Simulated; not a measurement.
Valence configurations of neutral berkelium (all share [Rn]). Method: Dirac Kohn-Sham, PBEsol, spin-unpolarised, spherical densities, finite nucleus; open shells fill j = l - 1/2 first; Fermi nuclear charge, rms radius 5.82 fm (estimated from 0.836 A^(1/3) + 0.57 fm); computed with a radial shooting solver on a logarithmic mesh with Libxc functionals. Energies are relative to 5f9 7s2; eigenvalues in eV.

valence	E (eV)	e(5f5/2)	e(5f7/2)	e(6d3/2)	e(7p1/2)	e(7s1/2)
5f9 7s2	0.000	-4.098	-2.656	-	-	-3.968
5f8 6d1 7s2	2.754	-7.802	-6.264	-2.184	-	-4.542
5f9 6d0.5 7s1.5	1.394	-3.798	-2.358	-1.060	-	-3.866
5f10 7p1	5.004	-1.725	-0.382	-	-1.566	-
5f9 6d1 7s1	2.803	-3.582	-2.144	-0.978	-	-3.805
5f9.5 7s1.5	1.044	-2.085	-0.695	-	-	-3.502
5f9 7s1 7p1	2.719	-5.320	-3.874	-	-1.910	-4.691
5f9 7s1.5 7p0.5	1.344	-4.725	-3.281	-	-1.627	-4.347
5f8.5 7s1.5 7p1	2.748	-7.628	-6.131	-	-2.129	-5.161

NIST lists [Rn] 5f9 7s2 as the ground configuration; this level of theory agrees among the configurations tried. The energies are those of spherical spin-averaged densities, not of single terms. No valid solution was reached for [Rn] 5f10 7s1.

Run times: 10 timed runs behind this (1 unconverged or failed) lasted 0.19 to 1.9 s of wall time each (median 0.21 s), on one thread of Arm Neoverse V2. The hosts were shared with other jobs, which can slow a run.
